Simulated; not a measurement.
Input (wB97X/def2-TZVPD):

Input:
```yaml
crystal:
  periodic: [false, false, false]
  atoms:
    - {symbol: Ga, position_ang: [-0.00000000, -0.00000000, -1.83189311]}
    - {symbol: O, position_ang: [0.00000000, 0.00000000, 0.00000000]}
    - {symbol: Ga, position_ang: [0.00000000, 0.00000000, 1.83189311]}
basis:
  gaussian:
    orbitals: def2-TZVPD
hamiltonian:
  xc: {name: wB97X}
```

End of the output:

```
integrals: 0.11 GiB planned
1004 factors; their error is unknown
integrals: 0.14 GiB planned
241 factors; integrals over basis functions are off by at most 1.9e-4 eV
mean field: 0.88 GiB planned
mean field evaluation 1: about -106798.2808 eV, gradient 7.4e1 eV
mean field evaluation 2: about -106761.0831 eV, gradient 1.5e2 eV
mean field evaluation 4: about -106807.6253 eV, gradient 7.0e0 eV
mean field evaluation 8: about -106807.6614 eV, gradient 4.6e-2 eV
mean field evaluation 16: about -106807.8642 eV, gradient 2.8e-5 eV
mean field -106807.86422549 eV, -3925.1166133160 hartree, gradient 2.1e-5 eV, S^2 0.000000; 0 other end points of the search recorded, 0 dependent functions left out
reference -106807.86419388 eV, -3925.1166121546 hartree; 35, 35 occupied and 113, 113 virtual orbitals, 1004 factors
Total energy: -106807.86419388 eV, -3925.1166121546 hartree
```
